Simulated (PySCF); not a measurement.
Al2(mu-OH)2(Cl)4 (Al2Cl4H2O2), SMILES [Al]([Cl])([OH])[Cl].[Cl][Al]([OH])[Cl] (of the two monomers; the molecule is their bridged dimer), neutral, multiplicity 1. Atoms are numbered in the order given.

```xyz
10

Al     0.0000     0.0000     1.4130
Al     0.0000     0.0000    -1.4130
O     -1.1859     0.0000     0.0000
H     -2.1490     0.0000     0.0000
Cl     0.0000     1.8075     2.4858
Cl     0.0000    -1.8075     2.4858
O      1.1859     0.0000     0.0000
H      2.1490     0.0000     0.0000
Cl     0.0000     1.8075    -2.4858
Cl     0.0000    -1.8075    -2.4858
```

Geometry: B3LYP-D3(BJ)/def2-SVP. The geometry has at least one imaginary mode, so it is a saddle point at that level. The isomer is the one that the SMILES or the coordinates give; other isomers of the formula were not compared. The values are those of a single conformer.

Method: PySCF with PBE0/pcSseg-1.

GIAO shieldings, no solvent; atoms alike by connectivity are averaged. δ = σ(ref) − σ: ¹⁷O against H2O (σ = 334.2 ppm); ¹H against TMS (σ = 31.56 ppm); ³⁵Cl against HCl (σ = 945.9 ppm), references at their B3LYP-D3(BJ)/def2-TZVP geometries, non-relativistic (without spin–orbit terms, shifts of atoms bonded to Cl or Br come out too high).

Problem. Estimate the chemical shifts. (The exact figures need the calculation; the answer reports its results.)

Solution. 
```
nucleus                atoms  count  δ (ppm)
-------  -------------------  -----  -------
¹⁷O                   O3, O7      2     54.9
¹H                    H4, H8      2     2.93
³⁵Cl     Cl5, Cl6, Cl9, Cl10      4    -22.4
```
